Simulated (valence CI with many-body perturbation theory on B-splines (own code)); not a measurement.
**Level structure of Fm⁹⁴⁺**

Computed by configuration interaction combined with many-body perturbation theory (CI+MBPT): four valence electrons over a frozen Dirac-Fock core [He], a basis of 11 s, 11 p, 9 d, 7 f, 5 g, 2 h, 1 i functions for each j, with the one-electron correlation potential Σ1, the two-electron term Σ2, the three-electron term Σ3, Breit, model QED; selected CI, second order for the rest (own B-spline code, finite nucleus).

The last digits are not significant, and no measured levels were compared; by estimate large intervals hold to a few tenths of a per cent, small ones and those within an open d or f shell to about a per cent. Among the levels kept, up to 320 cm⁻¹ of a level comes from second order outside the variational space, and about a tenth of that is noise between levels of different J, which matters for small intervals.

Levels 46 to 84 of 84, with energies above the lowest level, (2s^2 2p1/2^2) J=0. "Leading %" is the weight of the configuration and term that name the level; weights of strongly mixed levels are sums over their largest components and can fall short. In the jj column 3d3/2^4 stands for four electrons in 3d with j = 3/2. Lifetimes count E1, E2, E3, M1 and M2 decay at the calculated energies, and are blank where another channel may lead or the interval is too uncertain; long ones can be off by a factor of two.

```tsv
No.	Configuration	Term	J	E (Ry)	Leading %	Lifetime	Leading jj
46	2s 2p2 3s	3D	3	2105.0	66	1.23 fs	2s 2p1/2 2p3/2 3s (100 %)
47	2s 2p2 3s	3P	1	2105.4	62	641 as	2s 2p1/2 2p3/2 3s (99 %)
48	2s 2p2 3s	3D	2	2108.3	38	661 as	2s 2p1/2 2p3/2 3s (100 %)
49	2s 2p2 3p	5P°	1	2113.1	39	1.25 fs	2s 2p1/2 2p3/2 3p1/2 (100 %)
50	2s 2p2 3p	5D°	2	2113.8	44	707 as	2s 2p1/2 2p3/2 3p1/2 (100 %)
51	2s 2p2 3s	3D	1	2115.0	50	534 as	2s 2p1/2 2p3/2 3s (100 %)
52	2s 2p2 3s	3P	0	2115.1	100	520 as	2s 2p1/2 2p3/2 3s (100 %)
53	2s 2p2 3p	3D°	3	2115.9	32	485 as	2s 2p1/2 2p3/2 3p1/2 (100 %)
54	2s 2p2 3s	1D	2	2116.2	40	958 as	2s 2p1/2 2p3/2 3s (100 %)
55	2s 2p2 3s	3P	1	2116.3	75	1.06 fs	2s 2p1/2 2p3/2 3s (100 %)
56	2s 2p2 3p	3P°	2	2121.8	44	630 as	2s 2p1/2 2p3/2 3p1/2 (100 %)
57	2s 2p2 3p	3D°	1	2125.0	58	451 as	2s 2p1/2 2p3/2 3p1/2 (100 %)
58	2s 2p2 3p	3F°	2	2125.0	43	709 as	2s 2p1/2 2p3/2 3p1/2 (100 %)
59	2s 2p2 3p	3P°	0	2125.1	50	415 as	2s 2p1/2 2p3/2 3p1/2 (100 %)
60	2s 2p2 3p	1P°	1	2131.8	29	574 as	2s 2p1/2 2p3/2 3p1/2 (99 %)
61	2p3 3s	3P°	2	2151.7	49	1.22 fs	2p1/2^2 2p3/2 3s (99 %)
62	2p3 3s	1P°	1	2152.8	33	623 as	2p1/2^2 2p3/2 3s (98 %)
63	2p3 3p	3D	2	2161.8	26	293 as	2p1/2^2 2p3/2 3p1/2 (99 %)
64	2p3 3p	3P	1	2161.9	33	291 as	2p1/2^2 2p3/2 3p1/2 (99 %)
65	2s2 2p 4s	3P°	0	2173.3	100	1.29 fs	2s^2 2p1/2 4s (100 %)
66	2s2 2p 4s	3P°	1	2173.5	67	1.18 fs	2s^2 2p1/2 4s (100 %)
67	2s2 2p 4p	3D	1	2177.6	74	2.09 fs	2s^2 2p1/2 4p1/2 (100 %)
68	2s2 2p 4p	3P	0	2179.5	67	2.14 fs	2s^2 2p1/2 4p1/2 (100 %)
69	2s 2p2 4s	5P	1	2208.3	38	1.25 fs	2s 2p1/2^2 4s (100 %)
70	2s 2p2 4s	3P	0	2209.7	67	1.27 fs	2s 2p1/2^2 4s (100 %)
71	2s 2p2 4p	3P°	0	2212.7	54	2.07 fs	2s 2p1/2^2 4p1/2 (100 %)
72	2s 2p2 4p	3P°	1	2212.8	33	752 as	2s 2p1/2^2 4p1/2 (100 %)
73	2s2 2p 3p	3D	3	2220.8	99	13.6 fs	2s^2 2p3/2 3p3/2 (99 %)
74	2s2 2p 3p	1P	1	2220.9	55	13.5 fs	2s^2 2p3/2 3p3/2 (99 %)
75	2s2 2p 3p	3P	2	2224.3	66	13.5 fs	2s^2 2p3/2 3p3/2 (99 %)
76	2s2 2p 3p	1S	0	2227.5	66	10.8 fs	2s^2 2p3/2 3p3/2 (99 %)
77	2s2 2p 3d	3D°	2	2230.4	52	157 as	2s^2 2p3/2 3d3/2 (99 %)
78	2s2 2p 3d	3F°	3	2231.0	53	178 as	2s^2 2p3/2 3d3/2 (98 %)
79	2s2 2p 3d	3P°	1	2231.7	54	135 as	2s^2 2p3/2 3d3/2 (98 %)
80	2s2 2p 3d	3P°	0	2232.6	99	172 as	2s^2 2p3/2 3d3/2 (99 %)
81	2s2 2p 4p	3P	1	2233.2	50	5.57 fs	2s^2 2p1/2 4p3/2 (100 %)
82	2s2 2p 4p	3D	2	2233.3	50	5.48 fs	2s^2 2p1/2 4p3/2 (100 %)
83	2s2 2p 4d	3F°	2	2235.9	75	1.26 fs	2s^2 2p1/2 4d3/2 (100 %)
84	2s2 2p 4d	3D°	1	2236.8	50	290 as	2s^2 2p1/2 4d3/2 (100 %)
```

The run behind this needed 3.1 min (wall time) on one thread of Arm Neoverse V1. The host was shared with other jobs, which can slow a run.
